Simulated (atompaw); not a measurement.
How hard is this bismuth (Bi) PAW (atompaw) potential?

- Element: bismuth (Bi)
- Generator: atompaw 4.2.0.5
- Type: PAW
- Functional: PBEsol
- Relativity: scalar-relativistic
- Frozen core: [Xe] 4f14 5d10
- Valence charge: 5
- Reference configuration: 6s1.75 6p3.25
- Partial waves: 6s (bound): rc 2.60 bohr; 6s channel at 4 Ry: rc 2.60 bohr; 6p (bound): rc 2.60 bohr; 6p channel at 2.1 Ry: rc 2.60 bohr
- Local potential: bessel scheme, radius 2.20 bohr
- Core correction: smooth core density matched at 2.35 bohr
- Augmentation charge: sinc compensation charge, radius 2.05 bohr; PAW radius 2.60 bohr; waves and projectors: custom polynom2 7 10 vanderbiltortho

The pseudo-atom Hamiltonian at the reference potential is diagonalised in spherical Bessel functions j_l(qr) that vanish at 20 bohr, with q² up to the cutoff. All-electron valence levels (Ry): 6s -1.0879, 6p -0.3507.

**Question.** How do the lowest levels (Ry) of each channel move with the cutoff, and are there ghosts?

**Answer.**

| cutoff (Ry) | s #1 | s #2 | p #1 | p #2 | d #1 | f #1 | f #2 | Σ f·Δε (mRy) |
| --- | --- | --- | --- | --- | --- | --- | --- | --- |
| 8 | -1.0832 | -0.0425 | -0.3444 | 0.0251 | 0.0278 | 0.1085 | 0.2291 | 28.7 |
| 12 | -1.0843 | -0.0427 | -0.3497 | 0.0246 | 0.0270 | 0.1085 | 0.2291 | 9.7 |
| 18 | -1.0872 | -0.0430 | -0.3501 | 0.0246 | 0.0270 | 0.1085 | 0.2291 | 3.4 |
| 21 | -1.0872 | -0.0430 | -0.3504 | 0.0246 | 0.0270 | 0.1085 | 0.2291 | 2.1 |
| 30 | -1.0876 | -0.0431 | -0.3506 | 0.0246 | 0.0270 | 0.1085 | 0.2291 | 0.9 |
| 40 | -1.0878 | -0.0431 | -0.3507 | 0.0246 | 0.0270 | 0.1085 | 0.2291 | 0.3 |
| 400 | -1.0879 | -0.0431 | -0.3507 | 0.0246 | 0.0270 | 0.1085 | 0.2291 | 0.0 |

Result: no extra level below or beside the all-electron valence levels (s, p, d, f tested); 10 mRy is reached at 12 Ry and 1 mRy at 30 Ry.

The atompaw run behind this needed 9.9 s of wall time on one thread (processor not recorded).
